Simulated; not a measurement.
A structure relaxed at PBE-D4/def2-SVP, charge 0, quartet:

```xyz
16

Er   -0.523    0.091   -0.476
O    -1.362    0.904    1.171
C    -1.857    1.408    2.362
H    -2.848    0.966    2.633
H    -2.005    2.517    2.321
H    -1.171    1.211    3.223
O    -0.349   -1.920   -0.491
C    -0.102   -3.283   -0.475
H    -0.847   -3.856   -1.083
H    -0.141   -3.708    0.559
H     0.908   -3.535   -0.886
O     0.993    1.124   -1.318
C     2.077    1.854   -1.779
H     1.873    2.953   -1.800
H     2.368    1.565   -2.820
H     2.986    1.709   -1.143
```

(1) Give its formula.

(2) Summarise the bond lengths by kind (pairs closer than 1.2 times the sum of covalent radii, bridged metal pairs left out).

Results:

(1) C₃H₉ErO₃.

(2) 3 × Er–O 2.02 Å; 3 × C–O 1.39 Å; 9 × C–H 1.12 Å. The metal has 3 neighbours: O 2.02 Å, O 2.02 Å, O 2.02 Å.

In the def2 sets Er takes a core potential; there is no spin–orbit coupling. With an open 4f shell the SCF may have ended on a state above the lowest. The relaxation made no stability test and no search for a lower SCF solution. No other spin state of charge 0 was run.

Time and hardware: the PBE-D4/def2-SVP relaxation behind this (16 atoms in its input) took 7.9 min on 4 threads of Arm Neoverse V1. Launch command: `dft run in.yaml --threads 4 --pin off --events-out ev --progress --plain --max-ram 6963MiB`. The host was shared, so the time is rough. The program was a development build.
